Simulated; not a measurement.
Two isomers of C3H10BN: A = `BNC(C)C`, B = `BN(C)CC`.

Isolated molecules relaxed with PBE0-D4/def2-TZVP; ΔE leaves out vibrations. CBS: MP2 limit from def2 TZ/QZ plus the TZ coupled-cluster correction, frozen cores. DFT in def2-TZVPP. One conformer a species, not always the lowest.

(1) Which is lower in electronic energy at CCSD(T)/CBS, and by how much? (An estimate is asked.)

(2) Give E(B) − E(A) in kcal/mol with PBE-D4, HF/def2-TZVPP, LDA (SPW92), ωB97M-V, CCSD/def2-TZVPP, CCSD(T)/def2-SVP, BLYP-D4. (Estimate.)

(3) Does the order hold for the free energy at 298.15 K (harmonic terms from PBE0-D4)? (Best estimate.)

Largest T1 diagnostic: 0.012.

Results:

(1) The program gave: A, by 9.4 kcal/mol.

(2) The calculation gave: PBE-D4 8.6, HF/def2-TZVPP 10.2, LDA (SPW92) 7.8, ωB97M-V 9.5, CCSD/def2-TZVPP 9.4, CCSD(T)/def2-SVP 9.3, BLYP-D4 8.5. None reverses the order clearly.

(3) The calculation gave: Yes: G(B) − G(A) = +9.9 kcal/mol, for one conformer each.

Leaving LDA and LC-ωPBE aside and taking each functional with its dispersion term where it has one, the values, not all of them listed here, spread over 1.0 kcal/mol, from BLYP-D4 to B97M-V. LDA lies −1.0 kcal/mol from PBE without D4.

Wall times of runs on species here (15 atoms): BLYP-D4/def2-TZVPP single point (2 runs), 2.2 to 6.5 s each; CCSD(T)/def2-TZVPP single point (2 runs), 11 to 14 min each. They ran on 4 threads of Arm Neoverse V2 or Intel Xeon at 2.5 GHz. The hosts were shared with other jobs. The program was a development build.
